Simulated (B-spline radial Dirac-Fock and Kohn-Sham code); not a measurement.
System: the No atom, configuration [Rn] 5f14 7s2. These are calculated numbers from a radial B-spline solver; the model is the independent-particle Dirac-Slater model, thresholds from Dirac-Fock.

Q: Which of the sources Mg Kα (1253.6 eV), Al Kα (taken as 1486.9 eV), Ag Lα (2984.4 eV), Cr Kα (5414.7 eV), Cu Kα (8047.8 eV), Ga Kα (9251.7 eV), Mo Kα (17479.3 eV), Ag Kα (22162.9 eV) can ionise the 4p3/2 level, and how does the cross section change among them?

A: The computed threshold is 1477.4 eV, above Mg Kα; the others can ionise it. Cross sections: Al Kα 132 kb, Ag Lα 49.2 kb, Cr Kα 17.6 kb, Cu Kα 8.21 kb, Ga Kα 6.14 kb, Mo Kα 1.48 kb, Ag Kα 0.834 kb. From the first to the last it falls by a factor of 160.
